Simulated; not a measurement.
Results of a calculation; reference values are marked as such.
Ac II, configuration [Rn] 5f0.5 7s1.5 (fractional occupations, a model configuration).

Level of theory: Dirac Kohn-Sham, PBEsol, spin-unpolarised, spherical densities, finite nucleus; open shells are shared between the two j in proportion to 2j + 1; Fermi nuclear charge, rms radius 5.6697 fm (a radial shooting solver on a logarithmic mesh with Libxc functionals).

Energy parts (hartree):
total: -25766.7420
kinetic: 30990.2737
electron-nucleus: -65984.3040
Hartree: 9671.0242
exchange-correlation: -443.7359

Orbitals (lengths in bohr, moments of r in powers of bohr; <r^-3> diverges for s and p1/2; r(max) is where P^2 peaks):
orbital      occ.  eigenvalue (hartree)    r(max)       <r^4>   <1/r>  <r^-3>
1s1/2           2             -3922.147  0.008620   2.339e-07   115.6       -
2s1/2           2             -723.5146   0.05106  0.00003226   29.02       -
2p1/2           2             -697.5404   0.03672  0.00001860   29.00       -
2p3/2           4             -578.1863   0.04527  0.00003336   21.93   31320
3s1/2           2             -180.5041    0.1439    0.001151   10.59       -
3p1/2           2             -168.5701    0.1334   0.0009808   10.51       -
3p3/2           4             -141.3205    0.1505    0.001503   8.647    7656
3d3/2           4             -121.9522    0.1160   0.0009605   8.551    1358
3d5/2           6             -116.3273    0.1206    0.001087   8.162    1064
4s1/2           2             -44.94597    0.3211     0.02387   4.534       -
4p1/2           2             -39.60240    0.3172     0.02451   4.427       -
4p3/2           4             -32.61885    0.3508     0.03636   3.783    1979
4d3/2           4             -23.97635    0.3393     0.03913   3.600   326.3
4d5/2           6             -22.68123    0.3492     0.04374   3.463   249.2
4f5/2           6             -11.35173    0.2998     0.05060   3.180   59.82
4f7/2           8             -11.02553    0.3042     0.05349   3.129   56.21
5s1/2           2              -9.76658    0.6752      0.4610   1.981       -
5p1/2           2              -7.75042    0.6976      0.5679   1.869       -
5p3/2           4              -6.18125    0.7700      0.8556   1.633   442.3
5d3/2           4              -3.23496    0.8445       1.593   1.401   58.12
5d5/2           6              -3.00846    0.8692       1.809   1.351   43.75
6s1/2           2              -1.67394     1.469       12.05  0.8214       -
6p1/2           2              -1.11859     1.618       20.44  0.7204       -
6p3/2           4              -0.87440     1.816       33.76  0.6262   66.55
7s1/2         1.5              -0.32067     3.620       474.4  0.3123       -
5f5/2    0.214286              -0.19351     1.264       75.99  0.7058   3.044
5f7/2    0.285714              -0.17827     1.296       94.72  0.6788   2.709

The highest occupied level is 5f7/2 at -4.851 eV. The density falls to 0.001 e/bohr^3 at r = 5.01 bohr.

Run time: the calculation behind this took 0.22 s on one thread (processor not recorded).
